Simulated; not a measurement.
## Molecular dynamics of H₇N₃Si

Input file:

```yaml
crystal:
  periodic: [false, false, false]
  atoms:
    - { symbol: Si, position_ang: [-0.047843, -0.013187, -0.026996] }
    - { symbol: "N", position_ang: [-0.034246, -0.167438, 1.803353] }
    - { symbol: H, position_ang: [-0.801111, -0.379447, 2.499009] }
    - { symbol: H, position_ang: [0.650725, 0.333951, 2.357865] }
    - { symbol: H, position_ang: [1.337435, -0.222267, -0.135091] }
    - { symbol: "N", position_ang: [-0.768693, 1.244656, -0.789604] }
    - { symbol: H, position_ang: [-1.59507, 1.416789, -0.296916] }
    - { symbol: H, position_ang: [-0.239181, 2.136766, -0.955907] }
    - { symbol: "N", position_ang: [-1.036324, -1.32169, -0.510061] }
    - { symbol: H, position_ang: [-0.790656, -2.124346, -0.01634] }
    - { symbol: H, position_ang: [-1.242236, -1.553736, -1.509026] }
basis:
  gaussian: { orbitals: STO-3G }
hamiltonian:
  xc: { name: BHLYP }
md:
  timestep: 0.5
  n_steps: 166
  ensemble: nvt_nose_hoover
  temperature: 500.0
  initial_velocities: maxwell_boltzmann
  seed: 790254
  nose_hoover: { tau: 300.0, chain_length: 3 }
```

Run as:

```bash
$ dft run input.yaml --threads 1 --pin off --max-ram 2048MiB --backend cpu --events-out ev --progress --plain --runs-dir out
```

It goes on from the last frame of an earlier run, with new velocities.

Output, in part (one step line in 6, the closing report, with atoms numbered from 0):

```
md step     0: t =     0.00 fs  T =   500.0 K  F+E_penalty+E_count = -12308.21250331 eV  E_kin = 0.581670 eV  conserved = -12307.63083332 eV  (21 SCF iters)
md step     6: t =     3.00 fs  T =   855.1 K  F+E_penalty+E_count = -12308.63079768 eV  E_kin = 0.994747 eV  conserved = -12307.63602704 eV  (24 SCF iters)
md step    12: t =     6.00 fs  T =  1103.4 K  F+E_penalty+E_count = -12308.92084184 eV  E_kin = 1.283592 eV  conserved = -12307.63705214 eV  (24 SCF iters)
md step    18: t =     9.00 fs  T =  1064.7 K  F+E_penalty+E_count = -12308.87290693 eV  E_kin = 1.238582 eV  conserved = -12307.63364078 eV  (25 SCF iters)
md step    24: t =    12.00 fs  T =   795.2 K  F+E_penalty+E_count = -12308.56074854 eV  E_kin = 0.925107 eV  conserved = -12307.63423757 eV  (26 SCF iters)
md step    30: t =    15.00 fs  T =   567.2 K  F+E_penalty+E_count = -12308.29817157 eV  E_kin = 0.659846 eV  conserved = -12307.63639201 eV  (24 SCF iters)
md step    36: t =    18.00 fs  T =   587.2 K  F+E_penalty+E_count = -12308.31935418 eV  E_kin = 0.683108 eV  conserved = -12307.63384806 eV  (26 SCF iters)
md step    42: t =    21.00 fs  T =   868.0 K  F+E_penalty+E_count = -12308.64697286 eV  E_kin = 1.009759 eV  conserved = -12307.63407477 eV  (26 SCF iters)
md step    48: t =    24.00 fs  T =  1055.2 K  F+E_penalty+E_count = -12308.86831558 eV  E_kin = 1.227530 eV  conserved = -12307.63655460 eV  (25 SCF iters)
md step    54: t =    27.00 fs  T =   975.9 K  F+E_penalty+E_count = -12308.77774727 eV  E_kin = 1.135352 eV  conserved = -12307.63678860 eV  (24 SCF iters)
md step    60: t =    30.00 fs  T =   596.4 K  F+E_penalty+E_count = -12308.33423951 eV  E_kin = 0.693813 eV  conserved = -12307.63357237 eV  (24 SCF iters)
md step    66: t =    33.00 fs  T =   508.3 K  F+E_penalty+E_count = -12308.23410795 eV  E_kin = 0.591316 eV  conserved = -12307.63503827 eV  (25 SCF iters)
md step    72: t =    36.00 fs  T =   714.9 K  F+E_penalty+E_count = -12308.47799754 eV  E_kin = 0.831709 eV  conserved = -12307.63759686 eV  (25 SCF iters)
md step    78: t =    39.00 fs  T =   875.1 K  F+E_penalty+E_count = -12308.66421066 eV  E_kin = 1.018058 eV  conserved = -12307.63611078 eV  (23 SCF iters)
md step    84: t =    42.00 fs  T =   912.4 K  F+E_penalty+E_count = -12308.70816853 eV  E_kin = 1.061444 eV  conserved = -12307.63491614 eV  (24 SCF iters)
md step    90: t =    45.00 fs  T =   867.3 K  F+E_penalty+E_count = -12308.66025588 eV  E_kin = 1.008986 eV  conserved = -12307.63753393 eV  (25 SCF iters)
md step    96: t =    48.00 fs  T =   617.8 K  F+E_penalty+E_count = -12308.37015979 eV  E_kin = 0.718721 eV  conserved = -12307.63614311 eV  (25 SCF iters)
md step   102: t =    51.00 fs  T =   570.0 K  F+E_penalty+E_count = -12308.31296348 eV  E_kin = 0.663117 eV  conserved = -12307.63322097 eV  (24 SCF iters)
md step   108: t =    54.00 fs  T =   825.9 K  F+E_penalty+E_count = -12308.61462295 eV  E_kin = 0.960847 eV  conserved = -12307.63538449 eV  (26 SCF iters)
md step   114: t =    57.00 fs  T =   927.4 K  F+E_penalty+E_count = -12308.73689392 eV  E_kin = 1.078896 eV  conserved = -12307.63740291 eV  (23 SCF iters)
md step   120: t =    60.00 fs  T =   853.8 K  F+E_penalty+E_count = -12308.65146432 eV  E_kin = 0.993246 eV  conserved = -12307.63530745 eV  (24 SCF iters)
md step   126: t =    63.00 fs  T =   645.5 K  F+E_penalty+E_count = -12308.40803795 eV  E_kin = 0.750989 eV  conserved = -12307.63181170 eV  (24 SCF iters)
md step   132: t =    66.00 fs  T =   730.3 K  F+E_penalty+E_count = -12308.51285365 eV  E_kin = 0.849573 eV  conserved = -12307.63593879 eV  (25 SCF iters)
md step   138: t =    69.00 fs  T =   944.9 K  F+E_penalty+E_count = -12308.76653175 eV  E_kin = 1.099209 eV  conserved = -12307.63761838 eV  (25 SCF iters)
md step   144: t =    72.00 fs  T =   906.4 K  F+E_penalty+E_count = -12308.72090243 eV  E_kin = 1.054442 eV  conserved = -12307.63361507 eV  (25 SCF iters)
md step   150: t =    75.00 fs  T =   824.4 K  F+E_penalty+E_count = -12308.62863715 eV  E_kin = 0.959032 eV  conserved = -12307.63352805 eV  (25 SCF iters)
md step   156: t =    78.00 fs  T =  1023.5 K  F+E_penalty+E_count = -12308.86852133 eV  E_kin = 1.190669 eV  conserved = -12307.63853302 eV  (23 SCF iters)
md step   162: t =    81.00 fs  T =   928.1 K  F+E_penalty+E_count = -12308.75900252 eV  E_kin = 1.079740 eV  conserved = -12307.63621763 eV  (24 SCF iters)
md step   166: t =    83.00 fs  T =   805.6 K  F+E_penalty+E_count = -12308.61843841 eV  E_kin = 0.937186 eV  conserved = -12307.63575842 eV  (21 SCF iters)
Total energy: -12308.61857585 eV, -452.3333895810 hartree
Atom 0 at    -0.061512    -0.103531    -0.039718 Å, force    -0.659084     1.161478    -3.212384 eV/Å
Atom 1 at    -0.082087    -0.062297     1.630662 Å, force     0.512367     3.762361     2.073597 eV/Å
Atom 2 at     0.369560     0.909917     1.726521 Å, force    -0.897055    -1.227947     1.198510 eV/Å
Atom 3 at     0.590720    -0.666164     2.085077 Å, force     0.776325    -1.078568     0.541685 eV/Å
Atom 4 at     1.292092    -0.102690    -0.585241 Å, force    -0.647282    -0.325695    -0.144389 eV/Å
Atom 5 at    -0.779949     1.471218    -0.532816 Å, force    -0.126879    -1.137412     0.834910 eV/Å
Atom 6 at    -0.511458     1.816114    -1.471815 Å, force    -0.255542    -0.246804     0.069788 eV/Å
Atom 7 at    -1.831433     1.516362    -0.445176 Å, force     1.178205    -0.063010    -0.314680 eV/Å
Atom 8 at    -0.969322    -1.469676    -0.450054 Å, force     2.081207    -1.332851    -2.404951 eV/Å
Atom 9 at    -1.839363    -1.685452     0.031336 Å, force     0.037349    -0.676596    -0.154617 eV/Å
Atom 10 at    -0.479211    -2.216086    -1.045099 Å, force    -1.999610     1.165042     1.512529 eV/Å
Dipole moment:     0.207593    -0.243776    -0.262997 e Å
```

The run went to its last step. The conserved energy stayed within 0.75 meV per atom of its start (net change -0.45 meV per atom), so the integration is sound. The mean temperature of the second half is 65 % above the set value. A run of 0.083 ps of so small a system gives no equilibrium averages. Limits of this set-up: minimal basis.

The same pairs are bonded in the first frame and the last. Pairs count as bonded within 1.25 times the sum of covalent radii (0.12 Å more for H–H).

Last frame:

```xyz
11
Properties=species:S:1:pos:R:3
Si -0.061 -0.103 -0.040
N -0.082 -0.062 1.631
H 0.370 0.910 1.726
H 0.591 -0.666 2.085
H 1.292 -0.103 -0.585
N -0.780 1.471 -0.533
H -0.511 1.816 -1.472
H -1.831 1.516 -0.445
N -0.969 -1.470 -0.450
H -1.839 -1.685 0.031
H -0.479 -2.216 -1.045
```

The run took 5.1 min on 1 thread of Arm Neoverse V1, on a shared host, peak memory 0.077 GiB.
